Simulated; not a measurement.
`N=[C]1[CH2][AlH]1` and `N=[C]1[AlH][CH]1F` differ in one atom or group.

PBE0-D4/def2-TZVP geometries, multiplicity 1. Each molecule was computed in one conformer, which needn't be the lowest.

| property | `N=[C]1[CH2][AlH]1` |
| --- | --- |
| ideal-gas entropy at 298 K and 1 bar (rigid rotor, harmonic PBE0-D4/def2-TZVP) / J/(mol·K) | 296 |
| size of the dipole moment (ωB97M-V/def2-TZVPP) / D | 2.93 |
| HOMO energy (PBE0/def2-TZVPP) / eV | -6.12 |
| HOMO energy (B3LYP/def2-TZVPP) / eV | -5.94 |
| size of the dipole moment (PBE/def2-TZVPP) / D | 2.63 |
| LUMO energy (ωB97M-V/def2-TZVPP) / eV | -0.17 |

**Question.** What does the change do to each property? (An estimate is asked.)

**Answer.** Computed: 
| property | `N=[C]1[AlH][CH]1F` | shift |
| --- | --- | --- |
| ideal-gas entropy at 298 K and 1 bar (rigid rotor, harmonic PBE0-D4/def2-TZVP) / J/(mol·K) | 317 | 21 |
| size of the dipole moment (ωB97M-V/def2-TZVPP) / D | 3.21 | 0.28 |
| HOMO energy (PBE0/def2-TZVPP) / eV | -6.50 | -0.38 |
| HOMO energy (B3LYP/def2-TZVPP) / eV | -6.31 | -0.37 |
| size of the dipole moment (PBE/def2-TZVPP) / D | 2.60 | -0.03 |
| LUMO energy (ωB97M-V/def2-TZVPP) / eV | -0.48 | -0.31 |

With PBE0 the HOMO falls by 0.38 eV and the LUMO falls by 0.31 eV, so the gap widens by about 0.07 eV. PBE moves the HOMO by -0.35 eV and ωB97M-V by -0.38 eV. Dipoles are sizes alone; their direction can turn.

B3LYP here is the variant with VWN-RPA as its local correlation; programs differ in this.

Wall-clock times of runs on species here (8 atoms): PBE0-D4/def2-TZVPP single point (2 runs), 2.6 to 3.4 s each; B97M-V/def2-TZVPP single point (2 runs), 8 to 10 s each; wB97M-V/def2-TZVPP single point (2 runs), 12 s each; PBE0-D4/def2-TZVP relaxation (2 runs), 37 to 63 s each; PBE0-D4/def2-TZVP vibrational analysis (2 runs), 98 s to 2.7 min each. They ran on 2 threads of Arm Neoverse V1 or Intel Xeon Platinum 8375C. The hosts were shared, and the program was a development build.
